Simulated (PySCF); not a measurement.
HO, charge +1, triplet, geometry from GFN2-xTB (a state made from the parent by changing its charge; the spin is typed, not shown lowest); DF-B3LYP/def2-TZVPP run with PySCF.

The PySCF input:
```python
from pyscf import gto, scf, dft

mol = gto.Mole()
mol.atom = '''
    O    -0.000000   -0.000000   -0.116636
    H     0.000000    0.000000    0.933091
'''
mol.basis = 'def2-tzvpp'
mol.charge = 1
mol.spin = 2
mol.verbose = 4
mol.build()

mf = dft.UKS(mol)
mf.xc = 'b3lyp'
mf = mf.density_fit(auxbasis='def2-universal-jkfit')
mf.kernel()
```

Q: Write the output that PySCF gives for this input, abridged.

A: 
```
PySCF version 2.14.0

[INPUT] verbose = 4
[INPUT] num. atoms = 2
[INPUT] num. electrons = 8
[INPUT] charge = 1
[INPUT] spin (= nelec alpha-beta = 2S) = 2
[INPUT] symmetry False subgroup None
[INPUT] Mole.unit = angstrom
[INPUT] Symbol           X                Y                Z      unit          X                Y                Z       unit  Magmom
[INPUT]  1 O      0.000000000000   0.000000000000  -0.116636000000 AA    0.000000000000   0.000000000000  -0.220410096265 Bohr   0.0
[INPUT]  2 H      0.000000000000   0.000000000000   0.933091000000 AA    0.000000000000   0.000000000000   1.763286439297 Bohr   0.0

nuclear repulsion = 4.03287491639255
number of shells = 17
number of NR pGTOs = 62
number of NR cGTOs = 45
basis = def2-tzvpp
ecp = {}

******** <class 'pyscf.df.df_jk.DFUKS'> ********
method = DFUKS
initial guess = minao
damping factor = 0
level_shift factor = 0
DIIS = <class 'pyscf.scf.diis.CDIIS'>
diis_start_cycle = 1
diis_space = 8
diis_damp = 0
SCF conv_tol = 1e-09
SCF conv_tol_grad = None
SCF max_cycles = 50
direct_scf = False
number electrons alpha = 5  beta = 3
XC library pyscf.dft.libxc version 7.1.2
    S. Lehtola, C. Steigemann, M. J. T. Oliveira, and M. A. L. Marques,  SoftwareX 7, 1–5 (2018)
XC functionals = b3lyp
    P. J. Stephens, F. J. Devlin, C. F. Chabalowski, and M. J. Frisch,  J. Phys. Chem. 98, 11623 (1994)
radial grids:
    Treutler-Ahlrichs [JCP 102, 346 (1995); DOI:10.1063/1.469408] (M4) radial grids

becke partition: Becke, JCP 88, 2547 (1988); DOI:10.1063/1.454033
pruning grids: <function nwchem_prune>
grids dens level: 3
symmetrized grids: False
atomic radii adjust function: <function treutler_atomic_radii_adjust>
small_rho_cutoff = 0
Set gradient conv threshold to 3.16228e-05
tot grids = 23896
******** <class 'pyscf.df.df.DF'> ********
auxbasis = def2-universal-jkfit
init E= -75.6078852790843

cycle= 1 E= -75.2290989534731  delta_E= 0.379  |g|= 0.341  |ddm|= 0.706
cycle= 2 E= -75.260591497207  delta_E= -0.0315  |g|= 0.27  |ddm|= 0.331
cycle= 3 E= -75.284260286885  delta_E= -0.0237  |g|= 0.0235  |ddm|= 0.132
cycle= 4 E= -75.2845187073285  delta_E= -0.000258  |g|= 0.00663  |ddm|= 0.018
cycle= 5 E= -75.284542730884  delta_E= -2.4e-05  |g|= 0.00158  |ddm|= 0.00524
cycle= 6 E= -75.2845452647122  delta_E= -2.53e-06  |g|= 0.000358  |ddm|= 0.00173
cycle= 7 E= -75.284545447242  delta_E= -1.83e-07  |g|= 3.69e-05  |ddm|= 0.000587
cycle= 8 E= -75.2845454488051  delta_E= -1.56e-09  |g|= 3.17e-06  |ddm|= 5.77e-05
cycle= 9 E= -75.2845454488114  delta_E= -6.31e-12  |g|= 2.04e-07  |ddm|= 3.06e-06
Extra cycle  E= -75.2845454488115  delta_E= -7.11e-14  |g|= 1.66e-07  |ddm|= 2.13e-07
converged SCF energy = -75.2845454488115  <S^2> = 2.0052783  2S+1 = 3.0035168
```
